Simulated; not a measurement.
The same silylene extrusion along the group O, S, Se.

Program: an electronic-structure code. Geometries: PBE0-D4/def2-TZVP. ΔE: electronic, gas phase. CCSD(T)/CBS adds triple-zeta CCSD(T) − MP2 to the extrapolated MP2 energy (def2 sets, frozen cores). This one scheme is used for every species. Functionals use def2-TZVPP. For Se outer-core shells are correlated without core-valence functions, which leaves a few kJ/mol of doubt a bond. Scalar relativity is left out up to krypton. One conformer a species, not always the lowest.

```
                             reaction  PBE-D4 (kJ/mol)  ωB97M-V (kJ/mol)  PBE0-D4 (kJ/mol)  MP2/CBS(def2) (kJ/mol)
      `N[SiH2]C=O` → `C=O` + `N[SiH]`              140               137               150                     155
      `N[SiH2]C=S` → `C=S` + `N[SiH]`              158               154               170                     179
`N[SiH2]C=[Se]` → `C=[Se]` + `N[SiH]`              162               158               174                     186
```

Problem. Give the CCSD(T)/CBS values in the same order. (Estimate.)

Solution. The calculation gave: 142, 161, 167 kJ/mol.

Largest T1 diagnostic: 0.016, for `C=S`.

Wall-clock times of runs on species here (4 to 9 atoms): PBE0-D4/def2-TZVPP single point (7 runs), 0.35 to 3.9 s each; PBE0-D4/def2-TZVP vibrational analysis (6 runs), 4 s to 2.4 min each. They ran on 2 to 4 threads of AMD EPYC 7R13 or Arm Neoverse V1 (where recorded). Some hosts were shared, and the program was a development build.
